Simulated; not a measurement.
Species: Am II. Configuration: [Rn] 5f7 7s1.

Method: scalar-relativistic Kohn-Sham, exchange-only r2SCAN, spin-polarised, spherical densities, finite nucleus; open shells are filled with parallel spins first (spin-orbit coupling, left out, can overturn this in heavy ions); meta-GGA in the generalised Kohn-Sham scheme; Fermi nuclear charge, rms radius 5.9048 fm; computed with a radial shooting solver on a logarithmic mesh with Libxc functionals.

Energy parts (Ry):
| part | energy |
|---|---|
| total | -60727.5754 |
| kinetic | 72327.2585 |
| electron-nucleus | -154537.5043 |
| Hartree | 22472.0735 |
| exchange | -989.4031 |

Orbitals (lengths in bohr, moments of r in powers of bohr):
[
 {"orbital": "1s up", "occ.": "1", "eigenvalue (Ry)": "-9227.329", "<r^2>": "0.0002390", "<1/r>": "130.0"},
 {"orbital": "1s down", "occ.": "1", "eigenvalue (Ry)": "-9227.329", "<r^2>": "0.0002390", "<1/r>": "130.0"},
 {"orbital": "2s up", "occ.": "1", "eigenvalue (Ry)": "-1749.862", "<r^2>": "0.003553", "<1/r>": "30.69"},
 {"orbital": "2s down", "occ.": "1", "eigenvalue (Ry)": "-1749.863", "<r^2>": "0.003553", "<1/r>": "30.69"},
 {"orbital": "2p up", "occ.": "3", "eigenvalue (Ry)": "-1437.700", "<r^2>": "0.003232", "<1/r>": "25.17"},
 {"orbital": "2p down", "occ.": "3", "eigenvalue (Ry)": "-1437.700", "<r^2>": "0.003232", "<1/r>": "25.17"},
 {"orbital": "3s up", "occ.": "1", "eigenvalue (Ry)": "-447.7804", "<r^2>": "0.02273", "<1/r>": "11.29"},
 {"orbital": "3s down", "occ.": "1", "eigenvalue (Ry)": "-447.7022", "<r^2>": "0.02273", "<1/r>": "11.29"},
 {"orbital": "3p up", "occ.": "3", "eigenvalue (Ry)": "-361.4840", "<r^2>": "0.02469", "<1/r>": "9.747"},
 {"orbital": "3p down", "occ.": "3", "eigenvalue (Ry)": "-361.4022", "<r^2>": "0.02469", "<1/r>": "9.748"},
 {"orbital": "3d up", "occ.": "5", "eigenvalue (Ry)": "-289.8860", "<r^2>": "0.02065", "<1/r>": "8.997"},
 {"orbital": "3d down", "occ.": "5", "eigenvalue (Ry)": "-289.8241", "<r^2>": "0.02064", "<1/r>": "8.998"},
 {"orbital": "4s up", "occ.": "1", "eigenvalue (Ry)": "-117.0965", "<r^2>": "0.1041", "<1/r>": "4.932"},
 {"orbital": "4s down", "occ.": "1", "eigenvalue (Ry)": "-117.0579", "<r^2>": "0.1042", "<1/r>": "4.930"},
 {"orbital": "4p up", "occ.": "3", "eigenvalue (Ry)": "-88.82787", "<r^2>": "0.1224", "<1/r>": "4.312"},
 {"orbital": "4p down", "occ.": "3", "eigenvalue (Ry)": "-88.80208", "<r^2>": "0.1224", "<1/r>": "4.310"},
 {"orbital": "4d up", "occ.": "5", "eigenvalue (Ry)": "-61.44855", "<r^2>": "0.1332", "<1/r>": "3.891"},
 {"orbital": "4d down", "occ.": "5", "eigenvalue (Ry)": "-61.41662", "<r^2>": "0.1332", "<1/r>": "3.890"},
 {"orbital": "4f up", "occ.": "7", "eigenvalue (Ry)": "-32.95901", "<r^2>": "0.1302", "<1/r>": "3.547"},
 {"orbital": "4f down", "occ.": "7", "eigenvalue (Ry)": "-32.89213", "<r^2>": "0.1300", "<1/r>": "3.546"},
 {"orbital": "5s up", "occ.": "1", "eigenvalue (Ry)": "-26.70942", "<r^2>": "0.4436", "<1/r>": "2.227"},
 {"orbital": "5s down", "occ.": "1", "eigenvalue (Ry)": "-26.46778", "<r^2>": "0.4395", "<1/r>": "2.241"},
 {"orbital": "5p up", "occ.": "3", "eigenvalue (Ry)": "-17.92481", "<r^2>": "0.5652", "<1/r>": "1.916"},
 {"orbital": "5p down", "occ.": "3", "eigenvalue (Ry)": "-17.58408", "<r^2>": "0.5589", "<1/r>": "1.931"},
 {"orbital": "5d up", "occ.": "5", "eigenvalue (Ry)": "-8.85325", "<r^2>": "0.7775", "<1/r>": "1.601"},
 {"orbital": "5d down", "occ.": "5", "eigenvalue (Ry)": "-8.42339", "<r^2>": "0.7698", "<1/r>": "1.615"},
 {"orbital": "5f up", "occ.": "7", "eigenvalue (Ry)": "-0.67697", "<r^2>": "2.186", "<1/r>": "1.026"},
 {"orbital": "5f down", "occ.": "0", "eigenvalue (Ry)": "-0.24234", "<r^2>": "2.772", "<1/r>": "0.9821"},
 {"orbital": "6s up", "occ.": "1", "eigenvalue (Ry)": "-4.33233", "<r^2>": "2.156", "<1/r>": "0.9531"},
 {"orbital": "6s down", "occ.": "1", "eigenvalue (Ry)": "-3.93824", "<r^2>": "2.252", "<1/r>": "0.9295"},
 {"orbital": "6p up", "occ.": "3", "eigenvalue (Ry)": "-2.22074", "<r^2>": "3.370", "<1/r>": "0.7486"},
 {"orbital": "6p down", "occ.": "3", "eigenvalue (Ry)": "-1.93481", "<r^2>": "3.538", "<1/r>": "0.7244"},
 {"orbital": "7s up", "occ.": "1", "eigenvalue (Ry)": "-0.66175", "<r^2>": "16.11", "<1/r>": "0.3265"}
]

The highest occupied level is 7s up at -9.004 eV. For comparison, the ionisation energy in NIST's Atomic Spectra Database is 11.7 eV (semi-empirical). In exact Kohn-Sham theory the highest level is minus the ionisation energy, but local and semilocal functionals leave it too shallow, through self-interaction and a potential that decays too fast; potentials with the right tail come closer.

Timing: the run behind this took 0.32 s (wall time) on one thread (processor not recorded).
